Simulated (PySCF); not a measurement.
An unknown is described by computed data only.

Formula: C6H6O2.

| Property | Result |
| --- | --- |
| Dipole | 3.35 D [B97-2/pcSseg-2] |
| Rotational structure | rotational constants A, B, C: 4.911, 1.648, 1.243 GHz [PBE0-D3(BJ)/def2-TZVP] |
| 1H NMR | chemical shifts (computed TMS as zero) by class: 7.56 (1 H), 7.51 (1 H), 6.73 (1 H), 2.47 (3 H) ppm [GIAO B97-2/pcSseg-2] |
| NMR, other nuclei | isotropic shieldings of nuclei other than C and H, by class: -266 (1 O), 29 (1 O) ppm [GIAO B97-2/pcSseg-2] |
| 13C NMR | chemical shifts (computed TMS as zero) by class: 192.9 (1 C), 161.9 (1 C), 151.0 (1 C), 122.3 (1 C), 118.6 (1 C), 28.8 (1 C) ppm [GIAO B97-2/pcSseg-2] |

The electronic properties come from PySCF, for the isolated species, density fitting. Levels stand in brackets. One conformer (not necessarily the lowest) at the PBE0-D3(BJ)/def2-TZVP geometry, without solvent, vibrations or thermal averaging. NMR classes are plain means over equivalent atoms (diastereotopic ones count apart unless rotation or inversion swaps them), as if these changed places fast.

Problem. Propose a structure and show how it fits.

Solution. Numbering: `[CH3:1][C:2](=[O:3])[c:4]1[cH:5][cH:6][cH:7][o:8]1`. Its formula, C6H6O2, gives 4 degrees of unsaturation: 1 ring and 3 π bonds in the structure found (Kekulé form). 6 carbons fall into 6 classes; from least to most shielded: ketone carbonyl carbon [C2] (192.9 ppm), substituted aromatic carbon [C4] (161.9 ppm), aromatic CH next to a ring oxygen [C7] (151.0 ppm), aromatic CH carbon [C5] (122.3 ppm), aromatic CH carbon [C6] (118.6 ppm), methyl carbon next to a carbonyl [C1] (28.8 ppm). Hydrogen classes from least to most shielded: 1 H on an aromatic CH next to a ring oxygen, C7 (7.56 ppm), 1 H on an aromatic CH carbon, C5 (7.51 ppm), 1 H on an aromatic CH carbon, C6 (6.73 ppm), 3 H on a methyl carbon next to a carbonyl, C1 (2.47 ppm, a mean of values up to 0.7 ppm apart in this geometry). The other shieldings belong to: -266 ppm, ketone oxygen [O3]; 29 ppm, furan-type oxygen [O8]. By its constants the optimised geometry is an asymmetric top. Structure: `CC(=O)c1ccco1`. Computed isomers that give other values at the same levels: `CC(=O)c1ccoc1` (13C chemical shifts (computed TMS as zero) by class: 198.8 (1 C), 154.6 (1 C), 149.0 (1 C), 134.0 (1 C), 116.2 (1 C), 30.5 (1 C) ppm); `Oc1cccc(O)c1` (rotational constant A: 3.808 GHz; this holds for the one conformer computed); `Oc1ccccc1O` (rotational constant A: 3.432 GHz; this holds for the one conformer computed). The assignments are read from this structure; whether some other isomer fits the data as well wasn't checked.

The values belong to the conformer `[CH3:1][C:2](=[O:3])[c:4]1[cH:5][cH:6][cH:7][o:8]1`: C1–C2–C4–C5 180°.

Wall times with 14 atoms in the input: B97-2/pcSseg-2 NMR shielding (2 runs), 50 to 83 s each; PBE0-D3(BJ)/def2-TZVP geometry optimisation (3 runs), 3.7 to 6.3 min each. They ran on one thread of various Arm Neoverse and Intel Xeon processors. Each time covers all that its run computed. The hosts were shared with other jobs, which can slow a run.
